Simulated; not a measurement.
C3H10HfO (`[CH3][Hf]([CH3])([CH3])[OH]`) at its PBE0-D4/def2-TZVP geometry, where that method's forces vanish. Total charge 0; spin multiplicity 1. Hf: def2 effective core potential.

```
atom    x (Å)    y (Å)    z (Å)
  C1   1.5608  -0.0685  -1.4218
 Hf2   0.2166  -0.0749   0.3514
  C3  -0.8037   1.9005   0.4420
  C4  -1.3420  -1.6277   0.0187
  O5   1.1954  -0.4180   1.9572
  H6   2.5595   0.3350  -1.2223
  H7   1.1200   0.5374  -2.2254
  H8   1.6948  -1.0817  -1.8227
  H9  -1.6304   1.9297  -0.2810
 H10  -1.2257   2.1350   1.4255
 H11  -0.1205   2.7183   0.1794
 H12  -2.2454  -1.4219   0.6072
 H13  -1.0159  -2.6427   0.2713
 H14  -1.6437  -1.6371  -1.0378
 H15   1.6803  -0.5833   2.7582
```

For each bond, give half the difference of the two atoms' forces along it (eV/Å; positive pushes the atoms apart) under PBE-D4, r2SCAN-D4, B3LYP-D4, ωB97M-V in def2-TZVPP. (Best estimate.)

The program gave:
```json
{"bond": "C1–Hf2", "length (Å)": "2.225", "PBE-D4": "-0.10", "r2SCAN-D4": "-0.02", "B3LYP-D4": "0.08", "ωB97M-V": "0.03"}
{"bond": "C1–H6", "length (Å)": "1.095", "PBE-D4": "0.12", "r2SCAN-D4": "-0.01", "B3LYP-D4": "-0.06", "ωB97M-V": "-0.05"}
{"bond": "C1–H7", "length (Å)": "1.099", "PBE-D4": "0.13", "r2SCAN-D4": "0.00", "B3LYP-D4": "-0.06", "ωB97M-V": "-0.05"}
{"bond": "C1–H8", "length (Å)": "1.098", "PBE-D4": "0.13", "r2SCAN-D4": "-0.01", "B3LYP-D4": "-0.06", "ωB97M-V": "-0.05"}
{"bond": "Hf2–C3", "length (Å)": "2.225", "PBE-D4": "-0.10", "r2SCAN-D4": "-0.02", "B3LYP-D4": "0.08", "ωB97M-V": "0.03"}
{"bond": "Hf2–C4", "length (Å)": "2.225", "PBE-D4": "-0.09", "r2SCAN-D4": "-0.02", "B3LYP-D4": "0.08", "ωB97M-V": "0.03"}
{"bond": "Hf2–O5", "length (Å)": "1.912", "PBE-D4": "-0.05", "r2SCAN-D4": "0.10", "B3LYP-D4": "0.14", "ωB97M-V": "0.09"}
{"bond": "C3–H9", "length (Å)": "1.099", "PBE-D4": "0.13", "r2SCAN-D4": "0.00", "B3LYP-D4": "-0.06", "ωB97M-V": "-0.05"}
{"bond": "C3–H10", "length (Å)": "1.096", "PBE-D4": "0.12", "r2SCAN-D4": "-0.01", "B3LYP-D4": "-0.06", "ωB97M-V": "-0.05"}
{"bond": "C3–H11", "length (Å)": "1.098", "PBE-D4": "0.13", "r2SCAN-D4": "-0.01", "B3LYP-D4": "-0.06", "ωB97M-V": "-0.05"}
{"bond": "C4–H12", "length (Å)": "1.098", "PBE-D4": "0.13", "r2SCAN-D4": "-0.01", "B3LYP-D4": "-0.06", "ωB97M-V": "-0.05"}
{"bond": "C4–H13", "length (Å)": "1.096", "PBE-D4": "0.12", "r2SCAN-D4": "-0.01", "B3LYP-D4": "-0.06", "ωB97M-V": "-0.05"}
{"bond": "C4–H14", "length (Å)": "1.099", "PBE-D4": "0.13", "r2SCAN-D4": "0.00", "B3LYP-D4": "-0.06", "ωB97M-V": "-0.05"}
{"bond": "O5–H15", "length (Å)": "0.951", "PBE-D4": "0.37", "r2SCAN-D4": "-0.01", "B3LYP-D4": "-0.07", "ωB97M-V": "-0.07"}
```

B3LYP here is the variant with VWN-RPA as its local correlation; programs differ in this.

Wall-clock times of runs on this molecule (15 atoms): PBE-D4/def2-TZVPP single point, 4.9 s; PBE0-D4/def2-TZVPP single point, 5.5 s; r2SCAN-D4/def2-TZVPP single point, 10 s; B97M-V/def2-TZVPP single point, 19 s; PBE0-D4/def2-TZVP relaxation, 2.8 min; PBE0-D4/def2-TZVP vibrational analysis, 5.4 min. They ran on 4 threads of Arm Neoverse V1. The hosts were shared with other jobs. The program was a development build.
